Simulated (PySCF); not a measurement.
Job file and geometry (Å, from PBE0-D3(BJ)/def2-SVP) of an NMR shielding run on TiCp*(NH2)3, C10H21N3Ti, GIAO PBE0/pcSseg-1 Ti:pcSseg-2 NMR shielding, non-relativistic, gas phase in PySCF 2.14.0, density-fitted response routines; density fitting, a coarse starting grid and PySCF grid level 2 are the driver's defaults:

```
$ OMP_NUM_THREADS=2 python probes_run.py task.json out

{"job": {"kind": "nmr", "xc": "PBE0", "basis": {"default": "pcSseg-1", "Ti": "pcSseg-2"}}, "charge": 0, "multiplicity": 1}
Ti     0.001010     0.081253    -1.237540
C     -0.988998     2.456913     1.019065
C     -0.439421     1.077661     0.869697
C     -1.218134    -0.116719     0.786647
C     -2.711241    -0.161514     0.745763
C     -0.325334    -1.217881     0.738107
C     -0.682843    -2.666334     0.711200
C      1.004503    -0.706070     0.762186
C      2.247362    -1.534308     0.741936
C      0.931745     0.711577     0.869771
C      2.088981     1.648916     0.972281
H     -1.135175     2.714139     2.081909
H     -1.964826     2.554744     0.521693
H     -0.315523     3.215780     0.593178
H     -3.079198    -1.158947     0.467901
H     -3.104327     0.553026     0.006731
H     -3.150638     0.089634     1.725765
H     -0.055607    -3.221636    -0.000798
H     -0.551507    -3.122711     1.706916
H     -1.731557    -2.822849     0.420918
H      2.165360    -2.374210     0.035650
H      2.461673    -1.961501     1.736503
H      3.126456    -0.939673     0.454146
H      2.961367     1.275150     0.419319
H      2.392572     1.793795     2.023138
H      1.844313     2.637906     0.559685
N      1.721474     0.277536    -2.009190
H      2.621537    -0.050178    -1.671440
H      1.861303     0.931412    -2.774455
N     -0.989311     1.520973    -1.977217
H     -1.152736     2.457697    -1.620859
H     -1.597623     1.343492    -2.771473
N     -0.714287    -1.418871    -2.149187
H     -0.214188    -1.808767    -2.943221
H     -1.452321    -2.056223    -1.865476
```

Q: Write the output of this run.

A: 
```
coarse grid: 126528 points
cycle   1  E = -1406.4142654635  dE =  1.768e+00  |g| = 1.035e+00  |ddm| = 5.718e+00
cycle   2  E = -1405.7565432220  dE =  6.577e-01  |g| = 2.253e+00  |ddm| = 2.585e+00
cycle   3  E = -1406.5168871013  dE = -7.603e-01  |g| = 7.592e-01  |ddm| = 1.393e+00
cycle   4  E = -1406.6477827564  dE = -1.309e-01  |g| = 1.821e-01  |ddm| = 9.610e-01
cycle   5  E = -1406.6533693838  dE = -5.587e-03  |g| = 6.691e-02  |ddm| = 1.665e-01
cycle   6  E = -1406.6544773929  dE = -1.108e-03  |g| = 1.261e-02  |ddm| = 8.541e-02
cycle   7  E = -1406.6545112869  dE = -3.389e-05  |g| = 4.478e-03  |ddm| = 2.291e-02
cycle   8  E = -1406.6545152590  dE = -3.972e-06  |g| = 1.484e-03  |ddm| = 4.738e-03
final grid: 271128 points
cycle   9  E = -1406.6545298823  dE =  2.343e-06  |g| = 4.353e-03  |ddm| = 1.332e-02
cycle  10  E = -1406.6544923340  dE =  3.755e-05  |g| = 1.441e-02  |ddm| = 1.112e-02
cycle  11  E = -1406.6545336568  dE = -4.132e-05  |g| = 5.504e-04  |ddm| = 8.489e-03
cycle  12  E = -1406.6545337219  dE = -6.515e-08  |g| = 1.301e-04  |ddm| = 5.775e-04
cycle  13  E = -1406.6545337256  dE = -3.696e-09  |g| = 3.608e-05  |ddm| = 1.724e-04
cycle  14  E = -1406.6545337259  dE = -2.974e-10  |g| = 1.055e-05  |ddm| = 4.587e-05
converged SCF energy = -1406.6545337259

GIAO shielding tensors (ppm)
atom      isotropic    diamagn.    paramagn.     s11        s22        s33       span
  0 Ti    -218.828    1613.418   -1832.246   -432.504   -113.803   -110.176    322.328
  1 C      171.659     246.452     -74.793    159.571    172.975    182.432     22.861
  2 C       68.717     264.056    -195.339     13.222     49.551    143.379    130.157
  3 C       60.028     261.645    -201.617      1.363     35.253    143.466    142.103
  4 C      171.087     247.952     -76.866    156.628    173.273    183.359     26.731
  5 C       63.406     262.586    -199.180      4.232     41.697    144.289    140.057
  6 C      170.148     246.494     -76.346    156.008    173.411    181.025     25.017
  7 C       66.310     263.389    -197.079     11.960     43.589    143.381    131.421
  8 C      172.178     246.691     -74.513    159.875    172.559    184.101     24.226
  9 C       57.977     261.065    -203.088     -4.617     33.786    144.761    149.378
 10 C      169.875     246.747     -76.872    155.124    173.506    180.995     25.871
 11 H       29.232      29.056       0.176     24.984     25.638     37.073     12.089
 12 H       29.213      32.429      -3.216     25.038     28.481     34.119      9.080
 13 H       29.303      32.274      -2.970     24.400     28.779     34.731     10.332
 14 H       29.208      32.570      -3.362     23.715     29.957     33.951     10.237
 15 H       29.243      32.033      -2.789     24.137     28.781     34.813     10.676
 16 H       29.390      29.351       0.039     24.623     26.514     37.034     12.411
 17 H       29.154      31.990      -2.836     25.232     27.732     34.498      9.265
 18 H       29.292      29.155       0.137     24.667     26.171     37.037     12.370
 19 H       29.143      32.602      -3.459     24.266     29.214     33.948      9.682
 20 H       29.366      31.868      -2.502     24.399     28.611     35.089     10.690
 21 H       29.282      29.083       0.199     24.841     25.952     37.053     12.212
 22 H       29.199      32.607      -3.408     24.263     29.347     33.988      9.725
 23 H       29.190      32.497      -3.308     24.393     29.187     33.989      9.596
 24 H       29.411      29.049       0.362     25.350     25.603     37.280     11.929
 25 H       29.252      31.973      -2.721     24.092     29.373     34.290     10.197
 26 N       71.929     319.973    -248.045   -189.902    181.364    224.324    414.225
 27 H       27.162      35.399      -8.236     20.934     27.289     33.264     12.330
 28 H       25.365      32.813      -7.447     21.480     25.839     28.778      7.298
 29 N       75.800     319.357    -243.557   -176.061    179.642    223.821    399.882
 30 H       27.452      34.890      -7.439     21.491     27.762     33.103     11.613
 31 H       25.323      32.550      -7.226     21.807     25.438     28.725      6.918
 32 N       71.071     319.628    -248.557   -189.508    177.202    225.519    415.028
 33 H       25.162      32.830      -7.668     21.215     25.683     28.587      7.372
 34 H       27.331      35.103      -7.772     20.846     27.974     33.173     12.326
```

Q: Turn these shieldings into chemical shifts. Shifts are taken against calculated references (same method and geometry level): TiCl4 for ⁴⁹Ti (σ = -940.31 ppm); ¹³C (σ = 184.41 ppm) and ¹H (σ = 31.27 ppm) against TMS; NH3 for ¹⁵N (σ = 265.67 ppm).

A: Averaging equivalent atoms: Ti 0: -721; C 2/3/5/7/9: 121.1; C 1/4/6/8/10: 13.4; H 27/28/30/31/33/34: 4.97; H 11/12/13/14/15/16/17/18/19/20/21/22/23/24/25: 2.01; N 26/29/32: 192.7 ppm. Experimental scales use liquid or dissolved standards, which lie at an offset from isolated NH3 (liquid NH3: subtract about 20 ppm). Unscaled 15N shifts of sp2 nitrogen often come out too high even then, by a few to some tens of ppm.

Size and cost of the density-fitted run: 399 basis functions.

Run time: a run of the PBE0/pcSseg-1 Ti:pcSseg-2 NMR shielding calculation behind this (35 atoms in its input) took 2.4 min on 2 threads of AMD EPYC 9R45, with a peak memory of 3.8 GiB. The host was shared, so the time is rough.
